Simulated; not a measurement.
Po45+, configuration [Kr] 4d3.

All-electron calculation, Dirac Kohn-Sham, relativistic LDA (MacDonald-Vosko exchange, VWN5 correlation), spin-unpolarised, spherical densities, finite nucleus; open shells fill j = l - 1/2 first; Fermi nuclear charge, rms radius 5.5628 fm. Program: a radial shooting solver on a logarithmic mesh with Libxc functionals.

Energy parts (hartree):
total: -20818.3027
kinetic: 24557.5955
electron-nucleus: -49542.2707
Hartree: 4424.1998
exchange-correlation: -257.8274

Orbitals (lengths in bohr, moments of r in powers of bohr; <r^-3> diverges for s and p1/2; r(90%) holds 90 % of the orbital's charge):
orbital  occ.  eigenvalue (hartree)  <r^-3>  r(90%)      <r>
1s1/2       2             -3473.717       -  0.0287  0.01562
2s1/2       2             -692.8756       -   0.102  0.06493
2p1/2       2             -669.8703       -  0.0890  0.05312
2p3/2       4             -580.8630   25240   0.101  0.06222
3s1/2       2             -226.5634       -   0.246   0.1670
3p1/2       2             -216.2711       -   0.237   0.1574
3p3/2       4             -195.7149    6210   0.258   0.1732
3d3/2       4             -179.0755    1096   0.232   0.1498
3d5/2       6             -174.6757   887.3   0.238   0.1546
4s1/2       2             -103.3534       -   0.480   0.3388
4p1/2       2             -98.82399       -   0.479   0.3344
4p3/2       4             -92.24110    2048   0.511   0.3582
4d3/2       3             -85.07966   355.7   0.504   0.3454
4d5/2       0             -83.68605   284.9   0.512   0.3520
5s1/2       0             -58.77424       -   0.808   0.5820
5p1/2       0             -56.60079       -   0.815   0.5837
5p3/2       0             -53.75343   901.4   0.857   0.6148

The highest occupied level is 4d3/2 at -2315.1 eV. Summed over all electrons, <r^2> = 2.073 bohr^2, which gives a Langevin (diamagnetic) susceptibility term of -1.64 x 10^-6 cm^3/mol. The electron density at the nucleus is 3.167e+06 e/bohr^3. The density falls to 0.001 e/bohr^3 at r = 0.94 bohr. For comparison, the ionisation energy in NIST's Atomic Spectra Database is 2345 eV (theoretical). In exact Kohn-Sham theory the highest level is minus the ionisation energy; the functional's error, spin-orbit coupling or QED terms that a run lacks, the filling of open shells and the uncertainty of a tabulated value can all part the two.

Beside tabulated values, note that spin-unpolarised runs miss the spin-polarisation part of the exchange energy of open shells.

Run time: the calculation behind this needed 0.1 s (wall time) on one thread (processor not recorded).
